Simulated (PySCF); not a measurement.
**29Si chemical shifts**

No solvent model, equivalent nuclei averaged, non-relativistic Hamiltonian, one computed conformer. PBE0/pcSseg-1 with gauge-including orbitals; coordinates at the GFN2-xTB level; PySCF 2.14.0 with density-fitted response routines.

Shieldings were converted by a linear fit to measured shifts: 29Si: δ = 279.94 − 0.822σ (rms 8.9 ppm, 72 shifts, 25.8 ppm with the 6 outliers that the fit left out vs TMS, solution or neat liquid). Occasional misses reach two or three times the rms, and more in compound classes unlike the fitted ones.

Problem. Give the 29Si shifts of `CO[SiH2]OCC(=O)O[SiH3]`, `C=N[SiH2][Si@H](OC)C(=O)OC`, `C#CC(=O)C(C)(C)[SiH3]`, `C[Si@@H](F)[SiH2]P`, `C#CC1=C[SiH2][C@H]1Cl`.

Solution. 
| compound | environment | δ (ppm) |
| --- | --- | --- |
| [CH3:1][O:2][SiH2:3][O:4][CH2:5][C:6](=[O:7])[O:8][SiH3:9] | Si3: silicon bonded to 2 O, 2 H | -38.2 |
| [CH3:1][O:2][SiH2:3][O:4][CH2:5][C:6](=[O:7])[O:8][SiH3:9] | Si9: silicon bonded to O, 3 H | -40.4 |
| [CH2:1]=[N:2][SiH2:3][Si@H:4]([O:5][CH3:6])[C:7](=[O:8])[O:9][CH3:10] | Si4: silicon bonded to C, O, Si, H | -35.7 |
| [CH2:1]=[N:2][SiH2:3][Si@H:4]([O:5][CH3:6])[C:7](=[O:8])[O:9][CH3:10] | Si3: silicon bonded to N, Si, 2 H | -54.5 |
| C#CC(=O)C(C)(C)[SiH3] | silicon bonded to C, 3 H | -42.3 |
| [CH3:1][Si@@H:2]([F:3])[SiH2:4][PH2:5] | Si2: silicon bonded to C, F, Si, H | 19.1 |
| [CH3:1][Si@@H:2]([F:3])[SiH2:4][PH2:5] | Si4: silicon bonded to P, Si, 2 H | -85.0 |
| C#CC1=C[SiH2][C@H]1Cl | silicon bonded to 2 C, 2 H, in a 4-membered ring | -31.0 |

Problem. Order these by 29Si shift, lowest first.
A. [H]/N=C\C=C1\C[SiH2]CCCO1
B. CC(C)O[Si@H]1C[C@@H](C#N)C1
C. CC[C@@]1(/C=N/C)CO[SiH2]O1

Solution. A (-38.1 ppm, silicon bonded to 2 C, 2 H, in a 7-membered ring), B (-18.6 ppm, silicon bonded to 2 C, O, H, in a 4-membered ring), C (-9.5 ppm, silicon bonded to 2 O, 2 H, in a 5-membered ring).

Time and hardware: 8 timed runs behind this (PBE0/pcSseg-1 NMR shielding; inputs of 12 to 23 atoms) took 14 s to 2.7 min of wall time each (median 92 s), on one thread of various Arm Neoverse and Intel Xeon processors. The hosts were shared with other jobs, which can slow a run.
